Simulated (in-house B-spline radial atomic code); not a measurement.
Spin-orbit splittings of orbital energies (j = l + 1/2 less j = l - 1/2) and ratios of mean radii (lower j over upper j) along the 78-electron series, configuration [Xe] 4f14 5d10. Computed with a B-spline radial code for spherical atoms: Dirac-Hartree-Fock, average of the configuration, finite nuclei.

```tsv
ion	Z	splitting of 4d (eV)	radius ratio of 4d	splitting of 4f (eV)	radius ratio of 4f	splitting of 4p (eV)	radius ratio of 4p
Au+	79	18.881	0.97632	4.0055	0.98664	99.878	0.92712
Hg2+	80	20.241	0.97592	4.3825	0.98666	107.09	0.92533
Tl3+	81	21.682	0.97551	4.786	0.98665	114.75	0.92352
Pb4+	82	23.206	0.97509	5.2166	0.98662	122.87	0.92168
Bi5+	83	24.817	0.97467	5.6754	0.98657	131.49	0.9198
Po6+	84	?	?	?	?	?	?
At7+	85	?	?	?	?	?	?
Rn8+	86	30.196	0.97335	7.2313	0.98627	160.57	0.91397
Fr9+	87	32.184	0.97289	7.8135	0.98614	171.43	0.91195
Ra10+	88	?	?	?	?	?	?
Ac11+	89	36.469	0.97196	9.0802	0.98583	195.09	0.90779
Th12+	90	38.775	0.97148	9.7672	0.98565	207.94	0.90565
Pa13+	91	41.194	0.97099	10.492	0.98546	221.54	0.90346
```

(1) Fill in the row of Po6+.

(2) Fill in the row of At7+.

(3) Fill in the row of Ra10+.

(4) With what power of Z does the column «splitting of 4d (eV)» change over this range?

Answers

(1) splitting of 4d (eV): 26.516; radius ratio of 4d: 0.97423; splitting of 4f (eV): 6.1634; radius ratio of 4f: 0.98649; splitting of 4p (eV): 140.63; radius ratio of 4p: 0.91789.

(2) splitting of 4d (eV): 28.308; radius ratio of 4d: 0.9738; splitting of 4f (eV): 6.6816; radius ratio of 4f: 0.98639; splitting of 4p (eV): 150.31; radius ratio of 4p: 0.91595.

(3) splitting of 4d (eV): 34.273; radius ratio of 4d: 0.97243; splitting of 4f (eV): 8.4294; radius ratio of 4f: 0.98599; splitting of 4p (eV): 182.92; radius ratio of 4p: 0.90989.

(4) A fit of the logarithm of its size against log Z from Z = 79 to 91 has slope 5.52. An unscreened hydrogenic electron would give 4 at low Z; screening and relativity both raise the apparent power.

Time and hardware: 13 timed runs behind this took 1.1 to 2.4 s of wall time each (median 1.7 s), on one thread (processor not recorded).
